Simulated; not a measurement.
Ac LXXXVIII, 2 electrons, occupied as [He] (the NIST ground configuration). All-electron calculation, non-relativistic Kohn-Sham, LB94 model potential, spin-polarised, spherical densities, point nucleus; relativity is left out, which matters for an element this heavy. Program: a radial shooting solver on a logarithmic mesh with Libxc functionals.

Normalised radial functions P(r) = r R(r), r in bohr:

```
   r/bohr * 1s (the largest magnitude, 6.92, reaches the edge; | marks zero)
0.0006575 |       *
0.0007654 |         *
 0.000891 |          *
 0.001037 |            *
 0.001208 |             *
 0.001406 |               *
 0.001624 |                  *
  0.00189 |                    *
   0.0022 |                       *
 0.002562 |                          *
 0.002982 |                             *
 0.003472 |                                 *
 0.004042 |                                    *
 0.004705 |                                        *
 0.005477 |                                            *
 0.006377 |                                               *
 0.007423 |                                                  *
 0.008642 |                                                    *
 0.009981 |                                                      *
  0.01162 |                                                      *
  0.01353 |                                                     *
  0.01575 |                                                   *
  0.01833 |                                               *
  0.02134 |                                          *
  0.02484 |                                   *
  0.02892 |                             *
  0.03367 |                      *
   0.0392 |               *
  0.04563 |          *
  0.05312 |     *
  0.06185 |  *
```

1s: eigenvalue -106054 eV, 0 radial nodes, <r> = 0.0169 bohr, 90 % of the charge inside 0.0301 bohr.

Run time: the calculation behind this took 0.03 s of wall time on one thread (processor not recorded).
